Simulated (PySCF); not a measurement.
Predicted microwave data (wB97X-D/def2-SVPD in PySCF (dipole) on a GFN2-xTB geometry, gas phase) for one isomer of C5H7N3:

```
Rotational constants : A = 6271, B = 1445, C = 1293 MHz
Dipole components    : |μa| = 0.76 D, |μb| = 0.05 D, |μc| = 0.00 D
Inertial defect      : -39.40 u·Å²
κ                    : -0.94
```

Question: Which candidate fits, each taken in the one conformer that was computed?
A. 4,5-dimethyl-1,2,3-triazine (`Cc1cnnnc1C`)
B. `[cH:1]1[n:2][nH:3][n:4][c:5]1[CH:6]1[CH2:7][CH2:8]1` with N4–C5–C6–C7 -33°
C. `CC1=NC=NN=C1C`
D. `Cc1cnnc(C)n1`

Answer: B. It is c1n[nH]nc1C1CC1, a near-prolate asymmetric top, point group Cs. The candidates at the same level (rigid rotor, commonest isotopes):

```json
{"SMILES": "c1n[nH]nc1C1CC1", "A (MHz)": "6271", "B (MHz)": "1445", "C (MHz)": "1293", "μa (D)": "0.76", "μb (D)": "0.05", "μc (D)": "0.00", "Δ (u·Å²)": "-39.40", "point group": "Cs", "rotor": "near-prolate asymmetric top"}
{"SMILES": "Cc1ncnnc1C", "A (MHz)": "3285", "B (MHz)": "2405", "C (MHz)": "1413", "μa (D)": "3.42", "μb (D)": "1.28", "μc (D)": "0.00", "Δ (u·Å²)": "-6.25", "point group": "Cs", "rotor": "asymmetric top"}
{"SMILES": "Cc1cnnc(C)n1", "A (MHz)": "3859", "B (MHz)": "1960", "C (MHz)": "1321", "μa (D)": "2.41", "μb (D)": "2.01", "μc (D)": "0.02", "Δ (u·Å²)": "-6.24", "point group": "near Cs", "rotor": "asymmetric top"}
{"SMILES": "Cc1cnnnc1C", "A (MHz)": "3319", "B (MHz)": "2330", "C (MHz)": "1393", "μa (D)": "5.51", "μb (D)": "2.28", "μc (D)": "0.00", "Δ (u·Å²)": "-6.25", "point group": "Cs", "rotor": "asymmetric top"}
```

`Cc1ncnnc1C` has B 66 % too high; `Cc1cnnc(C)n1` has A 38 % too low; `Cc1cnnnc1C` has B 61 % too high. In the right answer the mirror of this Cs structure is the ab plane, so μc vanishes by symmetry (the 0.01 D computed is a residue). No structure here is proved a minimum.

Timing: 4 timed runs behind this (TDDFT wB97X-D/def2-SVPD; inputs of 15 atoms) took 41 to 98 s of wall time each, on one thread of Arm Neoverse V1 or Intel Xeon Platinum 8488C (where recorded). Some hosts were shared, so the times are rough.
